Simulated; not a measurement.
Values are calculated unless marked as measured or tabulated.
Ionisation ladder of iridium, from Ir LX to Ir LXV. Each ion is in the ground configuration listed by NIST, and IE = E(next ion) - E(this ion). Code: a radial shooting solver on a logarithmic mesh with Libxc functionals. Model: Dirac Kohn-Sham, BLYP, spin-unpolarised, spherical densities, finite nucleus; open shells fill j = l - 1/2 first; Fermi nuclear charge, rms radius 5.4032 fm.

species,configuration,E (hartree),"IE, Delta-SCF (eV)",-e(HOMO) (eV),HOMO,"IE, NIST (eV)",kind,error (eV)
Ir LX,[Ar],-14175.7812,6326.1,6261.4,3p3/2,6315,theory,+11.1
Ir LXI,[Ne] 3s2 3p5,-13943.3008,6456.0,6391.0,3p3/2,6441,theory,+15.0
Ir LXII,[Ne] 3s2 3p4,-13706.0488,6586.2,6521.0,3p3/2,6580,theory,+6.2
Ir LXIII,[Ne] 3s2 3p3,-13464.0091,6716.8,6651.5,3p3/2,6708,theory,+8.8
Ir LXIV,[Ne] 3s2 3p2,-13217.1711,7298.6,7228.3,3p1/2,7274,theory,+24.6
Ir LXV,[Ne] 3s2 3p1,-12948.9524,7439.1,7368.9,3p1/2,7421,theory,+18.1

Reference values: NIST Atomic Spectra Database (exp. = measured, semi-emp. = semi-empirical, theory = theoretical value adopted there). The ionisation energy per charge of the ion left behind rises most, in proportion, at Ir LXIV ([Ne] 3s2 3p2), from 106.62 to 114.04 eV. Spin polarisation and multiplet splitting are left out, so open shells lie too high by an amount that depends on their filling.

Beside tabulated values, note that spin-unpolarised runs miss the spin-polarisation part of the exchange energy of open shells.

Time and hardware: 7 timed runs behind this needed 0.1 to 7.4 s of wall time each (median 0.12 s), on one thread (processor not recorded).
